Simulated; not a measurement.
Reactions of CH6ClNSi (`C[SiH](N)Cl`).

Isolated molecules relaxed with PBE0-D4/def2-TZVP; ΔE leaves out vibrations. CCSD(T)/CBS adds triple-zeta CCSD(T) − MP2 to the extrapolated MP2 energy (def2 sets, frozen cores). This one scheme is used for every species. DFT in def2-TZVPP. Elements past krypton have def2 core potentials. For Br, Ge, I outer-core shells are correlated without core-valence functions, which leaves a few kJ/mol of doubt a bond. Scalar relativity is left out up to krypton. Each species was taken in one conformer, which may not be the lowest.

```
                                                              reaction  CCSD(T)/CBS(def2) (kJ/mol)
                          `C[SiH](N)Cl` + CH₃SH → `CS[SiH](N)Cl` + CH₄                           ?
`C[SiH](N)Cl` + `C=C[SiH](N)Cl` → `N[Si@H](Cl)/C=C\[Si@@H](N)Cl` + CH₄                           1
                             `C[SiH](N)Cl` + H₂S → `C[SiH](S)Cl` + NH₃                           0
        `C[SiH](N)Cl` + `N[SiH](F)S` → `N[Si@H](F)S[Si@@H](N)Cl` + CH₄                         -64
          `C[SiH](N)Cl` + `[NH2][GeH3]` → `C[SiH](N)[GeH2][NH2]` + HCl                           ?
                             `C[SiH](N)Cl` + H–F → `N[SiH](F)Cl` + CH₄                           ?
                              `C[SiH](N)Cl` + HI → `C[SiH](Cl)I` + NH₃                         -28
  `C[SiH](N)Cl` + `[NH2][GeH2][OH]` → `[NH2][GeH2][O][SiH](N)Cl` + CH₄                        -139
                            `C[SiH](N)Cl` + HBr → `C[SiH](Cl)Br` + NH₃                         -37
                           `C[SiH](N)Cl` + CH₃OH → `CO[SiH](C)N` + HCl                           6
```

(1) Fill in the missing values. (Estimate.)

Largest T1 diagnostic: 0.011, for `[NH2][GeH2][OH]`.

## Answers

(1) The calculation gave: `C[SiH](N)Cl` + CH₃SH → `CS[SiH](N)Cl` + CH₄: -62.9 kJ/mol; `C[SiH](N)Cl` + `[NH2][GeH3]` → `C[SiH](N)[GeH2][NH2]` + HCl: +106.1 kJ/mol; `C[SiH](N)Cl` + H–F → `N[SiH](F)Cl` + CH₄: -145.6 kJ/mol.

Wall times of runs on species here (2 to 16 atoms): PBE0-D4/def2-TZVPP single point (24 runs), 0.15 to 17 s each on 2 to 4 threads, plus one NVIDIA H100 GPU for 5 of the runs; PBE0-D4/def2-TZVP vibrational analysis (20 runs), 1.2 s to 3.2 min each on 2 to 4 threads, plus one NVIDIA H100 GPU for 2 of the runs. They ran on various AMD EPYC, Arm Neoverse and Intel Xeon processors (where recorded). Some hosts and some GPUs were shared with other jobs. The program was a development build.
